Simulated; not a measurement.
Ionisation of neutral plutonium, [Rn] 5f6 7s2, to [Rn] 5f6 7s1 as the strength of local exchange is varied. Method: scalar-relativistic Kohn-Sham, Slater X-alpha exchange (alpha = 2/3 is LDA exchange), no correlation, spin-polarised, spherical densities, finite nucleus; open shells are filled with parallel spins first (spin-orbit coupling, left out, can overturn this in heavy ions); Fermi nuclear charge, rms radius 5.8948 fm; computed with a radial shooting solver on a logarithmic mesh with Libxc functionals.

| alpha | E(Pu) (hartree) | exchange (hartree) | IE (eV) | -e of the level emptied (eV) | <r> of it (bohr) |
|---|---|---|---|---|---|
| 0.574 | -29459.5280 | -400.5441 | 4.587 | 2.512 (7s) | 4.493 |
| 0.575 | -29460.2317 | -401.2521 | 4.591 | 2.515 (7s) | 4.492 |
| 0.588 | -29469.3807 | -410.4601 | 4.636 | 2.561 (7s) | 4.479 |
| 0.629 | -29498.2550 | -439.5388 | 4.783 | 2.712 (7s) | 4.437 |
| 0.667 | -29525.0435 | -466.5418 | 4.926 | 2.860 (7s) | 4.395 |
| 0.732 | -29570.9256 | -512.8467 | 5.183 | 3.128 (7s) | 4.322 |
| 0.913 | -29699.0849 | -642.5566 | 5.964 | 3.953 (7s) | 4.116 |

NIST Atomic Spectra Database: 6.026 eV (measured). The central value is not met in this range of alpha. Open shells are spherical and high-spin; term and fine-structure splittings are not resolved. Spin-orbit splitting is averaged out at the scalar-relativistic level.

Timing: 14 timed runs behind this took 0.31 to 0.67 s of wall time each (median 0.32 s), on one thread (processor not recorded).
